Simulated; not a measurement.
Values are calculated unless marked as measured or tabulated.
Sn2+, 48 electrons, occupied as [Kr] 4d10 5s2. Code: a radial shooting solver on a logarithmic mesh with Libxc functionals. Model: Dirac Kohn-Sham, BLYP, spin-unpolarised, spherical densities, point nucleus.

X-ray form factor f0, the Fourier transform of the density (f0(0) = 48):

sin(theta)/lambda (1/angstrom),f0 (electrons)
0.05,47.378
0.1,45.662
0.15,43.215
0.2,40.426
0.25,37.583
0.3,34.850
0.4,29.997
0.5,26.094
0.6,23.098
0.8,19.081
1,16.370
1.25,13.491
1.5,10.930
2,7.380

The run behind this took 0.16 s of wall time on one thread (processor not recorded).
